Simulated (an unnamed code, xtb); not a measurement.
**Ranking isomers of C3H5F3O**

9 gas-phase structures of C3H5F3O, from a drawn sample of its isomers (lower ones may exist). Each was relaxed with GFN2-xTB; where two conformers were screened, the lower at r2SCAN-D4/def2-SVP is listed:

A. `OCCC(F)(F)F`, a singlet
B. `C[C@H](O)C(F)(F)F`, a singlet
C. `O[C@H](CF)C(F)F`, a singlet
D. `FCOCC(F)F`, a singlet
E. `COCC(F)(F)F`, a singlet
F. `C[C@H](F)OC(F)F`, a singlet
G. `COC(F)(F)CF`, a singlet
H. `CC(F)(F)OCF`, a singlet
I. `FCO[C@H](F)CF`, a singlet

**Question.** Estimate their order in r2SCAN-D4/def2-SVP energy at these geometries, lowest first.

**Answer.** Calculated order at r2SCAN-D4/def2-SVP: B (0.0), H (15.0), A (15.9), F (22.2), E (60.4), G (62.6), C (85.3), D (97.4), I (105.4) kJ/mol. Less than 1 kcal/mol parts H and A; E and G, so the order within those pairs means little.

Energies above the lowest of each column, in kJ/mol; the last columns are at B3LYP-D3(BJ)/def2-SVP geometries and were run for some of them only (a dash: not run or not comparable):

| structure | GFN2-xTB | HF/STO-3G | r2SCAN-D4/def2-SVP | B3LYP-D3(BJ)/def2-SVP | CCSD(T)/def2-SVP + ΔMP2/def2-TZVPP |
| --- | --- | --- | --- | --- | --- |
| B | 36.5 | 24.0 | 0.0 | 0.0 | 0.0 |
| H | 0.0 | 0.0 | 15.0 | 11.9 | 17.9 |
| A | 36.9 | 28.0 | 15.9 | 13.1 | 11.9 |
| F | 15.7 | 12.7 | 22.2 | 17.1 | 20.9 |
| E | 61.0 | 28.5 | 60.4 | 52.3 | – |
| G | 40.9 | 39.1 | 62.6 | 55.6 | – |
| C | 66.2 | 95.2 | 85.3 | – | – |
| D | 60.7 | 70.2 | 97.4 | – | – |
| I | 53.7 | 72.4 | 105.4 | – | – |

CCSD(T)/def2-SVP + ΔMP2/def2-TZVPP puts B lowest of those it was run on; GFN2-xTB picks H, HF/STO-3G picks H. CCSD(T)/def2-SVP + ΔMP2/def2-TZVPP orders those it was run on as B (0.0), A (11.9), H (17.9), F (20.9) kJ/mol. Less than 1 kcal/mol parts H and F, so the order within that pair means little. Flexible structures stand in one conformer each, not always the lowest. Frequencies (GFN2-xTB) were run for A, B, F, H alone. ΔMP2 is the change of the MP2 energy from the smaller to the larger basis.

Over these structures GFN2-xTB departs from r2SCAN-D4/def2-SVP by 20.6 kJ/mol on average once a common shift is removed. The r2SCAN-D4/def2-SVP energy: about 3 s on a shared host (unnamed code).

Hardware used for the timed runs behind this: 2 threads of Intel Xeon. The machines were shared with other jobs. The unnamed code was a development build.
